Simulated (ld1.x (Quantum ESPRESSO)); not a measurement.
Tl ultrasoft: all-electron and pseudo phase curves

ld1.x (Quantum ESPRESSO) 7.5 input, shortened:

```
&input
   title='Tl', zed=81., rel=1, dft='PZ', iswitch=3,
   config='[Xe] 4f14 5d10 6s2 6p1'
 /
 &inputp
   pseudotype=3, tm=.true., lloc=-1, rcloc=1.15,
   nlcc=.true., new_core_ps=.true., rcore=1.20
 /
6
5S  1  0   2.00   0.00  1.20  1.35  0.0
6S  2  0   2.00   0.00  1.20  1.35  0.0
5P  2  1   6.00   0.00  1.35  1.80  0.0
6P  3  1   1.00   0.00  1.35  1.80  0.0
5D  3  2  10.00   0.00  1.25  1.35  0.0
5D  3  2   0.00  -0.45  1.25  1.35  0.0
 &test
   configts(1)='5s2 5p6 5d10 6s2 6p1'
 /
```

The phase is arctan(r·u′/u) with u = r·R(r), unwrapped; energies in Ry, scanned from -12 to 5 Ry. A pole is an energy at which the radial function vanishes at the test radius. The pseudo phase is shifted by a multiple of π to meet the all-electron one at the reference energy, and phase errors are pseudo minus all-electron; the curves can meet again beyond the range given. Levels narrower than the energy grid can be missing from the lists of poles.

Task: For each channel, where are the poles, and over which energies does the pseudopotential scatter like the atom?

Result:

| channel | radius (bohr) | reference energy (Ry) | poles, all-electron | poles, pseudo | unbroken range about the reference energy with phases within 0.05 rad | phase error 1 Ry above the reference energy (rad) |
| --- | --- | --- | --- | --- | --- | --- |
| s | 1.94 | -0.72 | -9.57 | -9.77, -8.56 | not even at the reference energy | +0.933 |
| p | 1.94 | -0.19 | -5.33 | -5.49, 2.64 | not even at the reference energy | +0.210 |
| d | 1.94 | -1.15 | -0.07 | -0.24 | not even at the reference energy | -0.031 |

A Bessel basis up to 400 Ry misses an occupied level by 3.54 Ry, so cutoffs and ghosts were not judged. Its overlap operator is not positive definite in a basis up to 400 Ry (lowest eigenvalue p -0.25), so the file is unfit for use: the generalised eigenproblem breaks down once the basis is large enough, and its test numbers describe a broken file. The potential misses its own reference levels by up to 2.6 eV, so it is not fit for use.

Phases in the p channel:

```csv
E (Ry),all-electron,pseudo
-12.00,1.406,1.412
-11.76,1.404,1.410
-11.52,1.402,1.408
-11.28,1.399,1.406
-11.04,1.397,1.403
-10.80,1.394,1.401
-10.56,1.391,1.398
-10.32,1.388,1.396
-10.08,1.385,1.393
-9.84,1.381,1.390
-9.60,1.377,1.386
-9.36,1.373,1.383
-9.12,1.369,1.378
-8.88,1.364,1.374
-8.64,1.358,1.369
-8.40,1.352,1.363
-8.16,1.345,1.357
-7.92,1.337,1.349
-7.68,1.327,1.339
-7.44,1.316,1.327
-7.20,1.300,1.311
-6.96,1.280,1.288
-6.72,1.251,1.250
-6.48,1.202,1.180
-6.24,1.103,0.987
-6.00,0.785,-0.198
-5.76,-0.776,-1.368
-5.52,-1.444,-1.561
-5.28,-1.593,-1.631
-5.04,-1.657,-1.669
-4.80,-1.695,-1.693
-4.56,-1.720,-1.711
-4.32,-1.740,-1.725
-4.08,-1.757,-1.737
-3.84,-1.772,-1.747
-3.60,-1.785,-1.757
-3.36,-1.798,-1.766
-3.12,-1.811,-1.774
-2.88,-1.825,-1.783
-2.64,-1.838,-1.792
-2.40,-1.853,-1.801
-2.16,-1.868,-1.811
-1.92,-1.885,-1.821
-1.68,-1.903,-1.832
-1.44,-1.924,-1.844
-1.20,-1.947,-1.858
-0.96,-1.973,-1.873
-0.72,-2.003,-1.891
-0.48,-2.039,-1.912
-0.24,-2.081,-1.937
0.00,-2.132,-1.969
0.24,-2.194,-2.011
0.48,-2.272,-2.070
0.72,-2.371,-2.159
0.96,-2.499,-2.308
1.20,-2.663,-2.596
1.44,-2.869,-3.187
1.68,-3.114,-3.913
1.92,-3.373,-4.324
2.16,-3.616,-4.526
2.40,-3.820,-4.639
2.64,-3.983,-4.713
2.88,-4.109,-4.765
3.12,-4.206,-4.806
3.36,-4.283,-4.839
3.60,-4.345,-4.868
3.84,-4.395,-4.894
4.08,-4.437,-4.918
4.32,-4.472,-4.942
4.56,-4.502,-4.965
4.80,-4.527,-4.988
```

The calculation behind this took 5.3 s (wall time) on one thread (processor not recorded).
